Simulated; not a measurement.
Species: Sm2+. Configuration: [Xe] 4f6.

Method: Dirac Kohn-Sham, PBEsol, spin-unpolarised, spherical densities, finite nucleus; open shells fill j = l - 1/2 first; Fermi nuclear charge, rms radius 5.0819 fm; computed with a radial shooting solver on a logarithmic mesh with Libxc functionals.

Energy parts (hartree):
part                       energy
total                 -10429.5812
kinetic                11306.4385
electron-nucleus      -25529.7311
Hartree                 4026.0962
exchange-correlation    -232.3849

Orbitals (lengths in bohr, moments of r in powers of bohr):
| orbital | occ. | eigenvalue (hartree) | <r> |
|---|---|---|---|
| 1s1/2 | 2 | -1713.219 | 0.02275 |
| 2s1/2 | 2 | -280.2350 | 0.09652 |
| 2p1/2 | 2 | -265.6973 | 0.08074 |
| 2p3/2 | 4 | -243.5575 | 0.08737 |
| 3s1/2 | 2 | -61.75149 | 0.2547 |
| 3p1/2 | 2 | -55.48791 | 0.2443 |
| 3p3/2 | 4 | -51.00580 | 0.2570 |
| 3d3/2 | 4 | -40.12592 | 0.2287 |
| 3d5/2 | 6 | -39.15201 | 0.2326 |
| 4s1/2 | 2 | -12.64153 | 0.5794 |
| 4p1/2 | 2 | -10.24043 | 0.5935 |
| 4p3/2 | 4 | -9.25524 | 0.6226 |
| 4d3/2 | 4 | -5.30190 | 0.6654 |
| 4d5/2 | 6 | -5.12606 | 0.6759 |
| 4f5/2 | 6 | -0.58170 | 0.9878 |
| 4f7/2 | 0 | -0.56178 | 1.004 |
| 5s1/2 | 2 | -2.07691 | 1.409 |
| 5p1/2 | 2 | -1.43281 | 1.585 |
| 5p3/2 | 4 | -1.30136 | 1.676 |
| 5d3/2 | 0 | -0.50343 | 2.508 |
| 5d5/2 | 0 | -0.49299 | 2.554 |
| 6s1/2 | 0 | -0.49936 | 3.568 |
| 6p1/2 | 0 | -0.36695 | 4.240 |
| 6p3/2 | 0 | -0.34913 | 4.425 |

The highest occupied level is 4f5/2 at -15.829 eV. The electron density at the nucleus is 5.324e+05 e/bohr^3. Summed over all electrons, <r^2> = 40.69 bohr^2, which gives a Langevin (diamagnetic) susceptibility term of -32.2 x 10^-6 cm^3/mol.

Cost: the run behind this took 0.15 s of wall time on one thread (processor not recorded).
